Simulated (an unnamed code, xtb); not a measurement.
One start, two levels: [TaBr4]+ (intended: SMILES [Br][Ta+]([Br])([Br])[Br]), positions of Ta1 and Br3 exchanged.

```xyz
5

Ta     0.3818     2.0422     1.1656
Br     0.0308     0.4140    -2.3429
Br    -0.0018    -0.0045     0.0007
Br    -2.1219    -0.8909     0.6232
Br     1.7111    -1.5608     0.5533
```
Charge +1, spin multiplicity 1.

With GFN2-xTB in xtb 6.7.1 the first stationary point (minimum) lies 591.9 kJ/mol below the start; it rearranges (against the intended bonds: lost Ta1–Br4; formed Br3–Br4); point group Cs.

**Question.** What does PBE0/def2-TZVP with def2 ECPs, restricted as run in the unnamed code give from the same start?

**Answer.** A different structure: the first stationary point (not tested (no Hessian)) lies 1490.6 kJ/mol below the start; the intended bonds are there; point group Td.
Bonds (Å): Ta1–Br2 2.359, Ta1–Br3 2.359, Ta1–Br4 2.359, Ta1–Br5 2.359; angles (°): Br2–Ta1–Br3 109.5, Br2–Ta1–Br4 109.5, Br2–Ta1–Br5 109.5, Br3–Ta1–Br4 109.4, Br3–Ta1–Br5 109.5, Br4–Ta1–Br5 109.5. Spin–orbit coupling is left out, which matters for heavy atoms.
GFN2-xTB: The multiplicity was held at 1; other spin states were not compared, and one may lie lower.
PBE0: Ta1 moves back to the centre and Br3 is pushed out on the far side (RMSD from the start 1.93 Å); the energy falls smoothly on the way. Bonds are judged by distance (1.2 times the sum of covalent radii, 1.32 for bridging hydrogen, 1.5 where pieces are held stiffly; atoms across a flat four-ring of two O, N, S or halogen bridges, and doubly bridged s-block atoms, are not joined).
